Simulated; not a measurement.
All-electron atom: Po IV in [Xe] 4f13.5 5d9.5 6s2 6p2 (fractional occupations, a model configuration). Method: non-relativistic Kohn-Sham, PBEsol, spin-unpolarised, spherical densities, point nucleus; relativity is left out, which matters for an element this heavy; computed with a radial shooting solver on a logarithmic mesh with Libxc functionals.

Local quantities along the radius. ELF = 1/(1 + alpha^2) is the electron localisation function; alpha = (tau - tau_W)/tau_unif compares the Pauli kinetic energy density with that of the uniform gas; s = |grad rho|/(2 (3 pi^2)^(1/3) rho^(4/3)) is the reduced gradient; -r V(r) is the screened charge that the Kohn-Sham potential presents (atomic units); r v_xc is r times the local exchange-correlation potential (hartree bohr).

r (bohr),ELF,alpha,s,-r V(r),r v_xc
0.001256,0.999,0.02612,0.3870,83.38,-0.1072
0.001703,0.999,0.02890,0.3966,83.14,-0.1354
0.002289,0.999,0.03301,0.4095,82.84,-0.1703
0.003103,0.998,0.03971,0.4279,82.42,-0.2147
0.004171,0.997,0.05066,0.4528,81.88,-0.2666
0.005608,0.995,0.07026,0.4875,81.15,-0.3260
0.007601,0.988,0.1102,0.5367,80.17,-0.3912
0.01022,0.963,0.1963,0.5997,78.92,-0.4520
0.01385,0.856,0.4108,0.6676,77.27,-0.5021
0.01862,0.563,0.8819,0.6746,75.22,-0.5340
0.02503,0.337,1.402,0.5078,72.65,-0.5681
0.03393,0.443,1.121,0.2914,69.41,-0.6717
0.04562,0.677,0.6905,0.2942,65.58,-0.8174
0.06182,0.668,0.7056,0.4094,60.87,-0.9125
0.08312,0.419,1.179,0.4056,55.53,-0.9378
0.1117,0.465,1.074,0.2323,49.55,-1.054
0.1514,0.687,0.6754,0.3188,42.90,-1.222
0.2036,0.452,1.102,0.4617,36.06,-1.188
0.276,0.387,1.259,0.1835,29.00,-1.256
0.371,0.717,0.6283,0.2799,22.51,-1.478
0.4988,0.550,0.9042,0.5686,16.95,-1.368
0.676,0.286,1.579,0.4176,12.41,-1.177
0.9089,0.689,0.6722,0.3775,9.082,-1.305
1.232,0.572,0.8655,0.7001,6.571,-1.195
1.656,0.283,1.593,0.8317,5.043,-0.9754
2.227,0.500,0.9999,0.9136,4.269,-0.9084
3.018,0.584,0.8444,1.830,3.760,-0.6933
4.057,0.144,2.439,4.731,3.447,-0.4407
5.499,0.003,18.72,17.96,3.230,-0.2302

On this mesh the ELF has minima near r = 0.025, 0.097, 0.24, 0.68, 1.7 bohr, which separate the shells, and maxima near 0.053 (0.71), 0.15 (0.69), 0.37 (0.72), 1.1 (0.70), 2.6 (0.62).

Cost: the run behind this took 0.18 s of wall time on one thread (processor not recorded).
